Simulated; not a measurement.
Values are calculated unless marked as measured or tabulated.
Rg I, configuration [Rn] 5f13 6d9 7s1 7p2 (a chosen configuration; the ground configuration is not known). Code: a radial shooting solver on a logarithmic mesh with Libxc functionals. Model: Dirac Kohn-Sham, PBEsol, spin-unpolarised, spherical densities, finite nucleus; open shells fill j = l - 1/2 first; Fermi nuclear charge, rms radius 6.05 fm (estimated from 0.836 A^(1/3) + 0.57 fm).

X-ray form factor f0, the Fourier transform of the density (f0(0) = 111):

sin(theta)/lambda (1/angstrom)  f0 (electrons)
0.05                                   109.459
0.1                                    105.493
0.15                                   100.335
0.2                                     94.885
0.25                                    89.586
0.3                                     84.608
0.4                                     75.743
0.5                                     68.223
0.6                                     61.835
0.8                                     51.726
1                                       44.275
1.25                                    37.495
1.5                                     32.415
2                                       24.624

Timing: the calculation behind this took 0.29 s of wall time on one thread (processor not recorded).
